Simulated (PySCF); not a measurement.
**SiGeH7S3N**

SiGeH7S3N is a small molecule, neutral, singlet. The structure, one conformer, was relaxed in the gas phase by PBE0-D3(BJ)/def2-SVP. No frequency run checks that it is a minimum.

SMILES: [SiH3][NH][Ge]([SH])([SH])[SH]

```xyz
13

S     1.911    1.475   -0.114
Ge    0.835   -0.352    0.542
S     0.307    0.036    2.671
S     1.964   -2.260    0.513
N    -0.534   -0.654   -0.622
Si   -1.776    0.462   -1.140
H     1.740    1.193   -1.425
H     0.183    1.369    2.483
H     2.551   -2.017    1.705
H    -0.777   -1.641   -0.676
H    -2.415   -0.094   -2.370
H    -1.130    1.772   -1.440
H    -2.849    0.694   -0.121
```
Atoms count from 1 in this order.

Shieldings: GIAO PBE0/pcSseg-1. Shifts are against computed references at the same level: H TMS (σ 31.27 ppm), Si TMS (σ 352.0 ppm). Core levels by delta-SCF with SCAN, pcX-2 on the ionised atom and pcseg-1 elsewhere, spin-free X2C (2p3/2 is the spin-free 2p value less a third of a first-order spin-orbit splitting); from the vacuum level, for chosen atoms.

**Question.** Give the NMR and core-level values of the distinct atoms.

**Answer.** 
```csv
atoms,bonded to,σ (ppm),δ (ppm),core level (eV)
S1,1 Ge + 1 H,622.8,-,2p3/2 169.31
Ge2,1 N + 3 S,1191.6,-,-
S3,1 Ge + 1 H,611.2,-,2p3/2 169.22
S4,1 Ge + 1 H,628.2,-,2p3/2 169.32
N5,1 Ge + 1 Si + 1 H,216.8,-,1s 404.31
Si6,1 N + 3 H,408.1,-56.2,2p3/2 107.14
H7,1 S,29.80,1.47,-
H8,1 S,29.72,1.55,-
H9,1 S,29.94,1.33,-
H10,1 N,30.63,0.64,-
H11 H12 H13,1 Si,26.58,4.69,-
```

Values are those of this one static structure, with the three H of a rotating XH3 group averaged; atoms that internal rotation interchanges would show their mean in an NMR spectrum.

**Question.** By CAM-B3LYP/def2-SVPD (TDDFT singlets, Tamm-Dancoff triplets), where does absorption start?

**Answer.** The lowest singlet lies at 5.36 eV (f 0.018), the strongest of the first 6 at 6.31 eV (f 0.042), the lowest triplet at 4.91 eV.

Shieldings and excitations lack spin-orbit coupling, which matters at and next to atoms heavier than Zn.

Time and hardware: 3 timed runs behind this (inputs of 13 atoms) took 28 s to 7.1 min of wall time each, on one thread of Arm Neoverse V2. For example: PBE0/pcSseg-1 NMR shielding, 28 s; TDDFT CAM-B3LYP/def2-SVPD, 7.1 min. The times give a sense of scale, and aren't a controlled comparison. The hosts were shared with other jobs, which can slow a run.
